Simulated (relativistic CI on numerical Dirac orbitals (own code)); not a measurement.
**Slater and spin-orbit integrals, Fm⁴⁷⁺**

Computed by Dirac-Coulomb-Breit CI, KLI orbitals optimised for each configuration, model QED, unscaled Slater integrals (own radial code, finite nucleus).

Slater integrals F^k, G^k are unscaled and averaged over j, outside the closed core [Ar] 3d10 4p6 4d10; ζ comes from projecting the Hamiltonian with its Breit term on Σ l·s of the shell.

- 4s2 4f7: F^2(4f,4f) = 387220, F^4(4f,4f) = 253640, F^6(4f,4f) = 185900, ζ(4f) = 50637 cm⁻¹; <r>(4f) = 0.2739, <r^2>(4f) = 0.08537 (bohr units).
- 4s2 4f6 5s: F^2(4f,4f) = 389630, F^4(4f,4f) = 255310, F^6(4f,4f) = 187160, ζ(4f) = 51364, G^3(4f,5s) = 52031 cm⁻¹; <r>(4f) = 0.2725, <r^2>(4f) = 0.08445, <r>(5s) = 0.4854, <r^2>(5s) = 0.2633 (bohr units).
- 4s2 4f5 5s2: F^2(4f,4f) = 392180, F^4(4f,4f) = 257090, F^6(4f,4f) = 188490, ζ(4f) = 52097 cm⁻¹; <r>(4f) = 0.271, <r^2>(4f) = 0.08348 (bohr units).

Averages of the first 6 configurations, taken without configuration mixing, which lowers the lowest level and can move excited configurations by several eV; other configurations of the list can lie among them:

```json
{"Configuration": "4s2 4f7", "Parity": "odd", "States": "3432", "Average energy above the lowest level (eV)": "79.5"}
{"Configuration": "4s2 4f6 5s", "Parity": "even", "States": "6006", "Average energy above the lowest level (eV)": "509.0"}
{"Configuration": "4s2 4f5 5s2", "Parity": "odd", "States": "2002", "Average energy above the lowest level (eV)": "955.1"}
{"Configuration": "4s 4f8", "Parity": "even", "States": "6006", "Average energy above the lowest level (eV)": "1459.5"}
{"Configuration": "4f9", "Parity": "odd", "States": "2002", "Average energy above the lowest level (eV)": "2843.6"}
{"Configuration": "4f7 5s2", "Parity": "odd", "States": "3432", "Average energy above the lowest level (eV)": "3721.8"}
```

Cost: the calculation behind this took 0.91 s of wall time on one thread (processor not recorded).
